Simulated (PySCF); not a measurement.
**NMR parameters of GeH3(pyrrolidide)**

GeH3(pyrrolidide), C4H11GeN, point group C1.

Bonds: Ge1-N5, N5-C6, N5-C9, C6-C7, C7-C8, C8-C9. Ge1 carries H2, H3, H4; C6 carries H10, H11; C7 carries H12, H13; C8 carries H14, H15; C9 carries H16, H17.

GIAO calculations in PySCF 2.14.0 with density-fitted response routines on the PBE0-D3(BJ)/def2-SVP structure: isolated species, non-relativistic, equivalent atoms averaged; basis pcSseg-1 (pcSseg-2 on Ge).

**Question.** Give the isotropic shieldings (ppm) with B3LYP, PBE, PBE0.

**Answer.** 
```csv
atoms,environment,B3LYP,PBE,PBE0
Ge1,"germanium bonded to N, 3 H",1443,1421,1476
N5,"nitrogen bonded to 2 C, Ge",211.9,207.8,221.6
C6/C9,"carbon bonded to C, N, 2 H",125.3,125.0,131.8
C7/C8,"carbon bonded to 2 C, 2 H",151.5,152.2,157.7
H2/H3/H4,hydrogen on a germanium bonded to N,26.77,26.37,26.61
H10/H11/H16/H17,"hydrogen on a carbon bonded to C, N",28.63,28.32,28.54
H12/H13/H14/H15,hydrogen on a carbon bonded to 2 C,29.75,29.52,29.64
HOMO–LUMO gap (eV),–,6.35,4.69,6.81
```

**Question.** And the chemical shifts, against references computed in the same way?

**Answer.** 
```json
{"atoms": "N5", "nucleus, reference": "15N, NH3", "B3LYP": "51.6", "PBE": "57.2", "PBE0": "44.1"}
{"atoms": "C6/C9", "nucleus, reference": "13C, TMS", "B3LYP": "53.9", "PBE": "55.0", "PBE0": "52.6"}
{"atoms": "C7/C8", "nucleus, reference": "13C, TMS", "B3LYP": "27.7", "PBE": "27.8", "PBE0": "26.8"}
{"atoms": "H2/H3/H4", "nucleus, reference": "1H, TMS", "B3LYP": "4.62", "PBE": "4.83", "PBE0": "4.65"}
{"atoms": "H10/H11/H16/H17", "nucleus, reference": "1H, TMS", "B3LYP": "2.75", "PBE": "2.88", "PBE0": "2.73"}
{"atoms": "H12/H13/H14/H15", "nucleus, reference": "1H, TMS", "B3LYP": "1.63", "PBE": "1.68", "PBE0": "1.63"}
```

**Question.** Which part of the shielding of Ge1 depends on the functional?

**Answer.** Diamagnetic: B3LYP 2757, PBE 2757, PBE0 2758 ppm; paramagnetic: B3LYP -1314, PBE -1336, PBE0 -1282 ppm. The diamagnetic part, set mainly by inner electrons, hardly moves; the paramagnetic part goes with low-lying magnetically allowed excitations and carries the spread.

**Question.** What couplings does PBE/pcJ-1 (pcSseg-1 on Ge) (spin–dipole term only in couplings to heteroatoms) give?

**Answer.** 1J(C6,H10) = 129.0, 1J(C7,H12) = 125.6, 1J(C7,C8) = 31.0, 1J(C6,C7) = 29.8, 1J(N5,C6) = -3.3, 2J(H2,H3) = 13.5, 2J(H12,H13) = -11.7, 2J(H10,H11) = -8.6, 2J(C6,C9) = 4.6, 2J(H2,N5) = -4.4, 2J(N5,C7) = -4.3, 2J(C7,H14) = -2.1, 3J(H12,H14) = 8.6, 3J(H10,H12) = 7.1 Hz (averaged over equivalent pairs; isotopes 13C, 1H, 15N).

Relativistic effects, spin–orbit coupling among them, are left out; they matter for Ge and for the light atoms bonded to it. Experimental scales use liquid or dissolved standards, which lie at an offset from isolated NH3 (liquid NH3: subtract about 20 ppm).

Wall-clock times with 17 atoms in the input: B3LYP/pcSseg-1 Ge:pcSseg-2 NMR shielding, 30 s; PBE0/pcSseg-1 Ge:pcSseg-2 NMR shielding, 43 s; PBE/pcSseg-1 Ge:pcSseg-2 NMR shielding, 44 s; PBE/pcJ-1 Ge:pcSseg-1 indirect spin-spin coupling, 62 s. They ran on one thread of Arm Neoverse V1. This isn't a like-for-like benchmark. The hosts were shared with other jobs, which can slow a run.
